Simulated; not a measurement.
Effect of the nuclear size on the radon ion Rn65+, [Ar] 3d3. All-electron calculation, Dirac Kohn-Sham, PBE, spin-unpolarised, spherical densities, finite nucleus; open shells fill j = l - 1/2 first; Fermi nuclear charge, rms radius 5.6915 fm. Program: a radial shooting solver on a logarithmic mesh with Libxc functionals. The rms radius is varied about that value; shifts are against it.

rms radius (fm)  total energy shift (eV)  density at nucleus (e/bohr^3)  1s1/2 shift (meV)  2s1/2 shift (meV)  3s1/2 shift (meV)  3p1/2 shift (meV)  3d3/2 shift (meV)  4s1/2 (empty) shift (meV)  4p1/2 (empty) shift (meV)
5.0199                             -44.6                      3.974e+06             -17700              -2830               -733              -44.4               23.9                       -276                      -19.0
5.424                              -18.1                      3.828e+06              -7180              -1150               -298              -18.1               9.69                       -112                      -7.72
5.6915                                 0                       3.74e+06              0.000              0.000              0.000              0.000              0.000                      0.000                      0.000
6.0273                              23.4                      3.637e+06               9260               1480                384               23.4              -12.5                        145                       9.98
6.4997                              57.4                      3.506e+06              22700               3650                944               57.5              -30.7                        355                       24.5

Slopes of the eigenvalues against <r^2> in GHz/fm^2, as finite differences over the two radii next to the reference (eigenvalue slopes, not the field-shift constants of lines): 1s1/2 575000, 2s1/2 92200, 3s1/2 23900, 3p1/2 1450, 3d3/2 -777, 4s1/2 (empty) 8980, 4p1/2 (empty) 619.

Cost: 5 timed runs behind this took 0.06 s of wall time each, on one thread (processor not recorded).
